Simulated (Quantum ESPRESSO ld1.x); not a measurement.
Task: Th+, 89 electrons, occupied as [Rn] 5f1 6d1 7s1 (not the ground configuration). Calculated with ld1.x of Quantum ESPRESSO 7.5: scalar-relativistic Kohn-Sham, LDA (Slater exchange, Perdew-Wang correlation), spin-polarised, spherical densities, point nucleus; open shells are filled with parallel spins first. Some entries of the table are withheld. Estimate them.

| orbital | occ. | eigenvalue (hartree) | <r> (bohr) |
|---|---|---|---|
| 1s up | 1 | -4041.81 | 0.01409 |
| 1s down | 1 | -4041.81 | 0.01409 |
| 2s up | 1 | -749.582 | 0.05921 |
| 2s down | 1 | -749.582 | 0.05921 |
| 2p up | 3 | -627.231 | 0.05488 |
| 2p down | 3 | -627.231 | 0.05488 |
| 3s up | 1 | -187.893 | 0.1528 |
| 3s down | 1 | -187.890 | 0.1528 |
| 3p up | 3 | -153.754 | 0.1566 |
| 3p down | 3 | -153.751 | 0.1566 |
| 3d up | 5 | -123.171 | 0.1422 |
| 3d down | 5 | -123.168 | 0.1422 |
| 4s up | 1 | -47.2498 | 0.3318 |
| 4s down | 1 | -47.2474 | 0.3318 |
| 4p up | 3 | -36.0919 | 0.3567 |
| 4p down | 3 | -36.0896 | 0.3567 |
| 4d up | 5 | -24.5438 | 0.3709 |
| 4d down | 5 | -24.5413 | 0.3709 |
| 4f up | 7 | -12.1699 | 0.3703 |
| 4f down | 7 | -12.1666 | 0.3703 |
| 5s up | 1 | -10.4734 | 0.6972 |
| 5s down | 1 | -10.4630 | 0.6969 |
| 5p up | 3 | -7.06745 | 0.7859 |
| 5p down | 3 | -7.05410 | 0.7854 |
| 5d up | 5 | -3.41911 | 0.9331 |
| 5d down | 5 | -3.40177 | 0.9321 |
| 6s up | 1 | -1.82836 | 1.549 |
| 6s down | 1 | -1.80157 | 1.546 |
| 6p up | 3 | -1.02015 | 1.912 |
| 6p down | 3 | -0.98902 | 1.902 |
| 7s up | 1 | -0.35253 | (1) |
| 7s down | 0 | -0.31123 | (2) |
| 6d up | 1 | -0.30509 | 3.071 |
| 5f up | 1 | -0.27713 | 1.722 |
| 6d down | 0 | -0.26467 | 3.094 |
| 5f down | 0 | -0.24861 | 1.693 |

Result: 
(1) 7s up <r> (bohr): 3.836
(2) 7s down <r> (bohr): 3.928

Cost: the run behind this took 2.2 s (wall time) on one thread (processor not recorded).
